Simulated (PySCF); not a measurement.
Several orderings of computed values.

All species are isolated and taken at one optimised geometry, non-relativistic unless stated. Electronic properties by PySCF.

Dipoles, sizes and rotational constants follow the conformer. The torsions of the flexible species, by atom-mapped SMILES:
- `[CH2:1]=[CH:2][C@H:3]([SiH3:4])[CH2:5][SiH2:6][CH2:7][SiH3:8]`: C1–C2–C3–Si4 -105°, C2–C3–C5–Si6 58°, C3–C5–Si6–C7 175°, C5–Si6–C7–Si8 -61°
- `[CH2:1]=[CH:2][C@@H:3]1[CH:4]=[C:5]([N:6]([SiH3:7])[SiH3:8])[C@@H:9]1[F:10]`: C1–C2–C3–C4 4°, C4–C5–N6–Si7 0°
- `[CH3:1][C:2]#[C:3][Si@H:4]1[CH2:5][Si@:6]([F:7])([NH:8][CH3:9])[CH2:10]1`: C5–Si6–N8–C9 -53°
- `[CH2:1]=[CH:2][CH2:3][NH:4][Si@H:5]([SiH3:6])[S:7][CH3:8]`: C1–C2–C3–N4 115°, C2–C3–N4–Si5 -74°, C3–N4–Si5–Si6 -60°, N4–Si5–S7–C8 173°
- `[CH2:1]=[CH:2][CH2:3][C:4]1=[C:5]([F:6])[C@H:7]1[N:8]([SiH3:9])[SiH3:10]`: C1–C2–C3–C4 -124°, C2–C3–C4–C5 136°, C5–C7–N8–Si9 -10°
- `[F:1][SiH2:2][CH:3]1[SiH2:4][CH2:5][SiH2:6]1`: F1–Si2–C3–Si4 -52°
- `[F:1][CH2:2]/[C:3]([SiH3:4])=[CH:5]\[SiH3:6]`: F1–C2–C3–Si4 1°
- `[CH3:1][CH2:2][CH2:3][Si@H:4]1[SiH2:5][C@@H:6]([CH3:7])[SiH2:8]1`: C1–C2–C3–Si4 62°, C2–C3–Si4–Si5 179°
- `[CH2:1]=[CH:2]/[CH:3]=[C:4](/[SiH2:5][F:6])[S:7][CH3:8]`: C1–C2–C3–C4 -178°, C3–C4–Si5–F6 122°, C3–C4–S7–C8 -169°
- `[CH3:1][CH2:2][C:3]1=[C:4]([CH3:5])[CH2:6]1`: C1–C2–C3–C4 0°
- `[CH:1]#[C:2][C:3]#[C:4][CH2:5][Si@@H:6]([PH2:7])[CH2:8][O:9][CH3:10]`: C4–C5–Si6–P7 -149°, C5–Si6–C8–O9 -113°, Si6–C8–O9–C10 177°, H–P7–Si6–C5 -172°, H–P7–Si6–C5 -79°

The conformers of `C#C[C@@H]1[SiH2]C=C[SiH2][C@@H]1F` aren't listed.

Task: Rank by HOMO–LUMO gap, highest first (PBE0/pcSseg-1 at GFN2-xTB geometries).
A. `CC#C[Si@H]1C[Si@](F)(NC)C1`
B. `C(=C)[C@@H](C[SiH2]C[SiH3])[SiH3]`
C. `C=CCC1=C(F)[C@H]1N([SiH3])[SiH3]`
D. `N([Si@@H](SC)[SiH3])CC=C`
E. `[SiH3]N(C1[C@H](F)[C@H](C=C)C=1)[SiH3]`
F. `C#C[C@@H]1[SiH2]C=C[SiH2][C@@H]1F`

Result: B (7.28 eV), A (6.87 eV), C (6.72 eV), F (6.55 eV), E (6.44 eV), D (6.17 eV).

Task: Rank by smallest rotational constant, lowest first (GFN2-xTB).
A. `C1CC(=C1C)C`
B. `CCC1=C(C)C1`
C. `FC/C([SiH3])=C\[SiH3]`
D. `CCC[Si@H]1[SiH2][C@@H](C)[SiH2]1`
E. `C=C[C@@H]1C=C(N([SiH3])[SiH3])[C@@H]1F`
F. `F[SiH2]C1[SiH2]C[SiH2]1`
G. `C=C/C=C(/[SiH2]F)SC`

Result: E (0.531 GHz), D (0.590 GHz), G (0.652 GHz), C (0.931 GHz), F (1.106 GHz), B (1.790 GHz), A (2.151 GHz).

Task: Give the two extremes of that set in cm⁻¹.

Result: `C=C[C@@H]1C=C(N([SiH3])[SiH3])[C@@H]1F`: 0.0177 cm⁻¹; `CC1=C(C)CC1`: 0.0718 cm⁻¹.

Task: Rank by electronic spatial extent ⟨r²⟩ about the centre of nuclear charge, lowest first (PBE0/def2-SVPD at GFN2-xTB geometries).
A. `F[SiH2]C1[SiH2]C[SiH2]1`
B. `CCC1=C(C)C1`
C. `FC/C([SiH3])=C\[SiH3]`
D. `CC1=C(CC1)C`

Result: D (631 bohr²), B (728 bohr²), A (1170 bohr²), C (1225 bohr²).

Task: Rank by HOMO energy, lowest first (PBE0/pcSseg-1 at GFN2-xTB geometries).
A. `C#CC#CC[Si@@H](P)COC`
B. `CCC[Si@H]1[SiH2][C@@H](C)[SiH2]1`
C. `C1[Si@H](C[Si@@]1(NC)F)C#CC`
D. `C=CCC1=C(F)[C@H]1N([SiH3])[SiH3]`
E. `C=CCN[Si@H]([SiH3])SC`

Result: B (-7.35 eV), A (-6.99 eV), D (-6.88 eV), C (-6.72 eV), E (-6.59 eV).

Task: By how much do the two ends of that ranking differ?

Result: By 0.76 eV, between `C=CCN[Si@H]([SiH3])SC` and `CCC[Si@H]1[SiH2][C@@H](C)[SiH2]1`.

Task: Rank by lowest triplet excitation (Tamm–Dancoff), lowest first (TDA PBE0/def2-SVPD at GFN2-xTB geometries).
A. `C(/C(=C\[SiH3])[SiH3])F`
B. `CC1CCC=1C`
C. `C1(CC=1C)CC`
D. `F[SiH2]C1[SiH2]C[SiH2]1`

Result: A (3.85 eV), C (4.25 eV), B (4.35 eV), D (6.04 eV).

Task: By how much do the two ends of that ranking differ?

Result: By 2.19 eV, between `F[SiH2]C1[SiH2]C[SiH2]1` and `FC/C([SiH3])=C\[SiH3]`.

Task: Rank by dipole moment, highest first (PBE0/pcSseg-1 at GFN2-xTB geometries).
A. `C=CCN[Si@H]([SiH3])SC`
B. `C=C[C@H]([SiH3])C[SiH2]C[SiH3]`
C. `N([Si@]1(F)C[Si@H](C1)C#CC)C`
D. `C=CCC1=C(F)[C@H]1N([SiH3])[SiH3]`

Result: D (1.66 D), C (1.29 D), A (1.11 D), B (0.84 D).

Timing: 13 timed runs behind this (inputs of 15 to 24 atoms) took 18 s to 2.4 min of wall time each (median 82 s), on one thread of various Arm Neoverse and Intel Xeon processors (where recorded). Of these: TDDFT PBE0/def2-SVPD (4 runs, 15 to 16 atoms), 18 to 62 s each; PBE0/pcSseg-1 NMR shielding (8 runs, 18 to 24 atoms), 66 s to 2.4 min each. This isn't a like-for-like benchmark. Some hosts were shared with other jobs, which can slow a run.
